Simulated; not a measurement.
Method: PBE0-D3(BJ)/def2-TZVP. In this run the bonds changed from the drawn structure [SiH3]C1=[SiH][SiH2]1. No frequencies were computed at this level; a stability line speaks of the orbitals, not of the geometry.

Input:
```yaml
crystal:
  periodic: [false, false, false]
  atoms:
    - { symbol: Si, position_ang: [1.597968, 0.292337, -0.012624] }
    - { symbol: C, position_ang: [-0.155179, 0.113583, -0.154893] }
    - { symbol: Si, position_ang: [-1.241217, 1.357091, -0.552106] }
    - { symbol: Si, position_ang: [-0.979539, -1.353395, 0.051202] }
    - { symbol: H, position_ang: [1.968255, 1.66295, 0.414827] }
    - { symbol: H, position_ang: [2.152899, -0.667757, 0.971965] }
    - { symbol: H, position_ang: [2.2398, 0.029604, -1.322427] }
    - { symbol: H, position_ang: [-2.012352, 1.804488, 0.635414] }
    - { symbol: H, position_ang: [-1.964323, -1.37098, 1.160657] }
    - { symbol: H, position_ang: [-1.606312, -1.867921, -1.192015] }
basis:
  gaussian: { orbitals: def2-tzvp }
hamiltonian:
  xc: pbe0
  dispersion: d3bj
relax:
  max_steps: 150
```

Output:

```
[...]
mean field evaluation 2: about -24704.3865 eV, gradient 1.1e2 eV
mean field evaluation 4: about -24751.7999 eV, gradient 1.1e1 eV
mean field evaluation 8: about -24752.3037 eV, gradient 3.9e-1 eV
mean field evaluation 16: about -24752.4064 eV, gradient 1.4e-3 eV
mean field -24752.40638525 eV, -909.6341568741 hartree, gradient 1.1e-5 eV, S^2 0.000000; 0 other end points of the search recorded, 0 dependent functions left out
reference -24752.40642144 eV, -909.6341582042 hartree; 27, 27 occupied and 151, 151 virtual orbitals, 1248 factors
relax step   1: F+E_penalty+E_count = -24752.67887799 eV  Δ(F+E_penalty+E_count) = +0.000e0 eV  max|allowed force component| = 2.551e0 eV/Å  Δτ_max = 0.0000 Å  (33 SCF iters, accepted)
these checks for a lower state are left out or cut short: starts, cluster_reference, orbital_swaps, neighbouring_geometries, increment
1248 factors; their error is unknown
mean field -24753.30807975 eV, -909.6672935359 hartree, gradient 1.7e-5 eV, S^2 0.000000; 0 other end points of the search recorded, 0 dependent functions left out
reference -24753.30811635 eV, -909.6672948810 hartree; 27, 27 occupied and 151, 151 virtual orbitals, 1248 factors
relax step   2: F+E_penalty+E_count = -24753.58287195 eV  Δ(F+E_penalty+E_count) = -9.040e-1 eV  max|allowed force component| = 1.563e0 eV/Å  Δτ_max = 0.1931 Å  (39 SCF iters, accepted)
these checks for a lower state are left out or cut short: starts, cluster_reference, orbital_swaps, neighbouring_geometries, increment
1248 factors; their error is unknown
mean field evaluation 32: about -24753.7136 eV, gradient 6.5e-3 eV
mean field -24753.81270029 eV, -909.6858379986 hartree, gradient 1.8e-5 eV, S^2 0.000000; 0 other end points of the search recorded, 0 dependent functions left out
reference -24753.81273714 eV, -909.6858393528 hartree; 27, 27 occupied and 151, 151 virtual orbitals, 1248 factors
relax step   3: F+E_penalty+E_count = -24754.08869576 eV  Δ(F+E_penalty+E_count) = -5.058e-1 eV  max|allowed force component| = 8.879e-1 eV/Å  Δτ_max = 0.1938 Å  (38 SCF iters, accepted)
these checks for a lower state are left out or cut short: starts, cluster_reference, orbital_swaps, neighbouring_geometries, increment
1248 factors; their error is unknown
mean field -24754.14684660 eV, -909.6981176491 hartree, gradient 1.7e-5 eV, S^2 0.000000; 0 other end points of the search recorded, 0 dependent functions left out
reference -24754.14688356 eV, -909.6981190073 hartree; 27, 27 occupied and 151, 151 virtual orbitals, 1248 factors
relax step   4: F+E_penalty+E_count = -24754.42049864 eV  Δ(F+E_penalty+E_count) = -3.318e-1 eV  max|allowed force component| = 6.615e-1 eV/Å  Δτ_max = 0.1975 Å  (37 SCF iters, accepted)
these checks for a lower state are left out or cut short: starts, cluster_reference, orbital_swaps, neighbouring_geometries, increment
1248 factors; their error is unknown
mean field -24754.37285616 eV, -909.7064233474 hartree, gradient 2.7e-5 eV, S^2 0.000000; 0 other end points of the search recorded, 0 dependent functions left out
reference -24754.37289303 eV, -909.7064247024 hartree; 27, 27 occupied and 151, 151 virtual orbitals, 1248 factors
relax step   5: F+E_penalty+E_count = -24754.64229482 eV  Δ(F+E_penalty+E_count) = -2.218e-1 eV  max|allowed force component| = 4.756e-1 eV/Å  Δτ_max = 0.1924 Å  (30 SCF iters, accepted)
these checks for a lower state are left out or cut short: starts, cluster_reference, orbital_swaps, neighbouring_geometries, increment
1248 factors; their error is unknown
mean field -24754.57136634 eV, -909.7137184617 hartree, gradient 1.8e-5 eV, S^2 0.000000; 0 other end points of the search recorded, 0 dependent functions left out
reference -24754.57140269 eV, -909.7137197975 hartree; 27, 27 occupied and 151, 151 virtual orbitals, 1248 factors
relax step   6: F+E_penalty+E_count = -24754.83573463 eV  Δ(F+E_penalty+E_count) = -1.934e-1 eV  max|allowed force component| = 4.098e-1 eV/Å  Δτ_max = 0.1953 Å  (31 SCF iters, accepted)
these checks for a lower state are left out or cut short: starts, cluster_reference, orbital_swaps, neighbouring_geometries, increment
1248 factors; their error is unknown
mean field evaluation 64: about -24754.8133 eV, gradient 1.5e-3 eV
mean field -24754.81328369 eV, -909.7226087606 hartree, gradient 9.8e-6 eV, S^2 0.000000; 0 other end points of the search recorded, 0 dependent functions left out
reference -24754.81331986 eV, -909.7226100896 hartree; 27, 27 occupied and 151, 151 virtual orbitals, 1248 factors
relax step   7: F+E_penalty+E_count = -24755.07459673 eV  Δ(F+E_penalty+E_count) = -2.389e-1 eV  max|allowed force component| = 6.164e-1 eV/Å  Δτ_max = 0.1973 Å  (32 SCF iters, accepted)
these checks for a lower state are left out or cut short: starts, cluster_reference, orbital_swaps, neighbouring_geometries, increment
1248 factors; their error is unknown
mean field -24755.10607534 eV, -909.7333686553 hartree, gradient 2.6e-5 eV, S^2 0.000000; 0 other end points of the search recorded, 0 dependent functions left out
reference -24755.10611117 eV, -909.7333699719 hartree; 27, 27 occupied and 151, 151 virtual orbitals, 1248 factors
relax step   8: F+E_penalty+E_count = -24755.36658841 eV  Δ(F+E_penalty+E_count) = -2.920e-1 eV  max|allowed force component| = 7.891e-1 eV/Å  Δτ_max = 0.1950 Å  (30 SCF iters, accepted)
these checks for a lower state are left out or cut short: starts, cluster_reference, orbital_swaps, neighbouring_geometries, increment
1248 factors; their error is unknown
mean field -24755.36385103 eV, -909.7428417369 hartree, gradient 1.8e-5 eV, S^2 0.000000; 0 other end points of the search recorded, 0 dependent functions left out
reference -24755.36388676 eV, -909.7428430501 hartree; 27, 27 occupied and 151, 151 virtual orbitals, 1248 factors
relax step   9: F+E_penalty+E_count = -24755.62447654 eV  Δ(F+E_penalty+E_count) = -2.579e-1 eV  max|allowed force component| = 5.289e-1 eV/Å  Δτ_max = 0.1986 Å  (30 SCF iters, accepted)
these checks for a lower state are left out or cut short: starts, cluster_reference, orbital_swaps, neighbouring_geometries, increment
1248 factors; their error is unknown
mean field -24755.44877558 eV, -909.7459626567 hartree, gradient 2.2e-5 eV, S^2 0.000000; 0 other end points of the search recorded, 0 dependent functions left out
reference -24755.44881144 eV, -909.7459639746 hartree; 27, 27 occupied and 151, 151 virtual orbitals, 1248 factors
relax step  10: F+E_penalty+E_count = -24755.71092827 eV  Δ(F+E_penalty+E_count) = -8.645e-2 eV  max|allowed force component| = 5.970e-1 eV/Å  Δτ_max = 0.1953 Å  (30 SCF iters, accepted)
these checks for a lower state are left out or cut short: starts, cluster_reference, orbital_swaps, neighbouring_geometries, increment
1248 factors; their error is unknown
mean field -24755.47014122 eV, -909.7467478296 hartree, gradient 2.0e-5 eV, S^2 0.000000; 0 other end points of the search recorded, 0 dependent functions left out
reference -24755.47017722 eV, -909.7467491524 hartree; 27, 27 occupied and 151, 151 virtual orbitals, 1248 factors
relax step  11: F+E_penalty+E_count = -24755.73281105 eV  Δ(F+E_penalty+E_count) = -2.188e-2 eV  max|allowed force component| = 1.527e0 eV/Å  Δτ_max = 0.1998 Å  (29 SCF iters, accepted)
these checks for a lower state are left out or cut short: starts, cluster_reference, orbital_swaps, neighbouring_geometries, increment
1248 factors; their error is unknown
mean field evaluation 96: about -24755.3983 eV, gradient 3.4e-2 eV
mean field -24755.49923681 eV, -909.7478170726 hartree, gradient 1.0e-5 eV, S^2 0.000000; 0 other end points of the search recorded, 0 dependent functions left out
reference -24755.49927285 eV, -909.7478183970 hartree; 27, 27 occupied and 151, 151 virtual orbitals, 1248 factors
relax step  12: F+E_penalty+E_count = -24755.76184193 eV  Δ(F+E_penalty+E_count) = -2.903e-2 eV  max|allowed force component| = 2.614e-1 eV/Å  Δτ_max = 0.0431 Å  (32 SCF iters, accepted)
these checks for a lower state are left out or cut short: starts, cluster_reference, orbital_swaps, neighbouring_geometries, increment
1248 factors; their error is unknown
mean field -24755.49877587 eV, -909.7478001333 hartree, gradient 1.2e-5 eV, S^2 0.000000; 0 other end points of the search recorded, 0 dependent functions left out
reference -24755.49881189 eV, -909.7478014571 hartree; 27, 27 occupied and 151, 151 virtual orbitals, 1248 factors
relax step  13: F+E_penalty+E_count = -24755.76297892 eV  Δ(F+E_penalty+E_count) = -1.137e-3 eV  max|allowed force component| = 3.287e-1 eV/Å  Δτ_max = 0.1573 Å  (30 SCF iters, accepted)
these checks for a lower state are left out or cut short: starts, cluster_reference, orbital_swaps, neighbouring_geometries, increment
1248 factors; their error is unknown
mean field -24755.51218387 eV, -909.7482928683 hartree, gradient 1.9e-5 eV, S^2 0.000000; 0 other end points of the search recorded, 0 dependent functions left out
reference -24755.51221991 eV, -909.7482941929 hartree; 27, 27 occupied and 151, 151 virtual orbitals, 1248 factors
relax step  14: F+E_penalty+E_count = -24755.77544820 eV  Δ(F+E_penalty+E_count) = -1.247e-2 eV  max|allowed force component| = 7.003e-2 eV/Å  Δτ_max = 0.0491 Å  (31 SCF iters, accepted)
these checks for a lower state are left out or cut short: starts, cluster_reference, orbital_swaps, neighbouring_geometries, increment
1248 factors; their error is unknown
mean field -24755.51378935 eV, -909.7483518688 hartree, gradient 2.0e-5 eV, S^2 0.000000; 0 other end points of the search recorded, 0 dependent functions left out
reference -24755.51382537 eV, -909.7483531923 hartree; 27, 27 occupied and 151, 151 virtual orbitals, 1248 factors
relax step  15: F+E_penalty+E_count = -24755.77724110 eV  Δ(F+E_penalty+E_count) = -1.793e-3 eV  max|allowed force component| = 1.744e-2 eV/Å  Δτ_max = 0.0538 Å  (29 SCF iters, accepted)
these checks for a lower state are left out or cut short: starts, cluster_reference, orbital_swaps, neighbouring_geometries, increment
1248 factors; their error is unknown
mean field evaluation 128: about -24755.5141 eV, gradient 1.8e-5 eV
mean field -24755.51411454 eV, -909.7483638192 hartree, gradient 1.8e-5 eV, S^2 0.000000; 0 other end points of the search recorded, 0 dependent functions left out
reference -24755.51415055 eV, -909.7483651424 hartree; 27, 27 occupied and 151, 151 virtual orbitals, 1248 factors
relax step  16: F+E_penalty+E_count = -24755.77761633 eV  Δ(F+E_penalty+E_count) = -3.752e-4 eV  max|allowed force component| = 3.636e-2 eV/Å  Δτ_max = 0.0465 Å  (30 SCF iters, accepted)
these checks for a lower state are left out or cut short: starts, cluster_reference, orbital_swaps, neighbouring_geometries, increment
1248 factors; their error is unknown
mean field -24755.51432481 eV, -909.7483715465 hartree, gradient 1.8e-5 eV, S^2 0.000000; 0 other end points of the search recorded, 0 dependent functions left out
reference -24755.51436081 eV, -909.7483728694 hartree; 27, 27 occupied and 151, 151 virtual orbitals, 1248 factors
relax step  17: F+E_penalty+E_count = -24755.77782517 eV  Δ(F+E_penalty+E_count) = -2.088e-4 eV  max|allowed force component| = 2.946e-2 eV/Å  Δτ_max = 0.0211 Å  (31 SCF iters, accepted)
these checks for a lower state are left out or cut short: starts, cluster_reference, orbital_swaps, neighbouring_geometries, increment
1248 factors; their error is unknown
mean field -24755.51460271 eV, -909.7483817592 hartree, gradient 1.8e-5 eV, S^2 0.000000; 0 other end points of the search recorded, 0 dependent functions left out
reference -24755.51463871 eV, -909.7483830821 hartree; 27, 27 occupied and 151, 151 virtual orbitals, 1248 factors
relax step  18: F+E_penalty+E_count = -24755.77801912 eV  Δ(F+E_penalty+E_count) = -1.939e-4 eV  max|allowed force component| = 2.093e-2 eV/Å  Δτ_max = 0.0108 Å  (31 SCF iters, accepted)
these checks for a lower state are left out or cut short: starts, cluster_reference, orbital_swaps, neighbouring_geometries, increment
1248 factors; their error is unknown
mean field -24755.51462585 eV, -909.7483826095 hartree, gradient 2.3e-5 eV, S^2 0.000000; 0 other end points of the search recorded, 0 dependent functions left out
reference -24755.51466185 eV, -909.7483839323 hartree; 27, 27 occupied and 151, 151 virtual orbitals, 1248 factors
relax step  19: F+E_penalty+E_count = -24755.77803626 eV  Δ(F+E_penalty+E_count) = -1.715e-5 eV  max|allowed force component| = 3.084e-3 eV/Å  Δτ_max = 0.0033 Å  (24 SCF iters, accepted)
1248 factors; their error is unknown
mean field evaluation 160: about -24755.4129 eV, gradient 4.6e-2 eV
mean field -24755.51462585 eV, -909.7483826095 hartree, gradient 2.4e-5 eV, S^2 0.000000; 1 other end points of the search recorded, 0 dependent functions left out
reference -24755.51466185 eV, -909.7483839323 hartree; 27, 27 occupied and 151, 151 virtual orbitals, 1248 factors
Total energy: -24755.77807226 eV, -909.7580640866 hartree
Atom 0 at     1.764146     0.280178    -0.021359 Å, force     0.001310     0.000841    -0.000034 eV/Å
Atom 1 at    -0.052287     0.453743     0.012153 Å, force     0.002554     0.000975    -0.000032 eV/Å
Atom 2 at    -1.152815     1.797074     0.063454 Å, force    -0.000643     0.000246     0.000197 eV/Å
Atom 3 at    -1.436697    -0.694973     0.005759 Å, force    -0.002684    -0.003084    -0.000225 eV/Å
Atom 4 at     2.423803     1.614886     0.007133 Å, force    -0.000140    -0.000188    -0.000311 eV/Å
Atom 5 at     2.251479    -0.500973     1.149591 Å, force    -0.000082     0.000026    -0.000337 eV/Å
Atom 6 at     2.213627    -0.431030    -1.250585 Å, force     0.000041    -0.000248     0.000673 eV/Å
Atom 7 at    -2.524319     0.454459     0.051729 Å, force    -0.000620     0.000980     0.000148 eV/Å
Atom 8 at    -1.723891    -1.516860     1.208487 Å, force     0.000121     0.000113    -0.000918 eV/Å
Atom 9 at    -1.763046    -1.456505    -1.226362 Å, force     0.000141     0.000341     0.000839 eV/Å
Dipole moment:    -0.247244    -0.036842     0.003020 e Å
```

Cost: about 2.3 core-minutes (a rough figure).
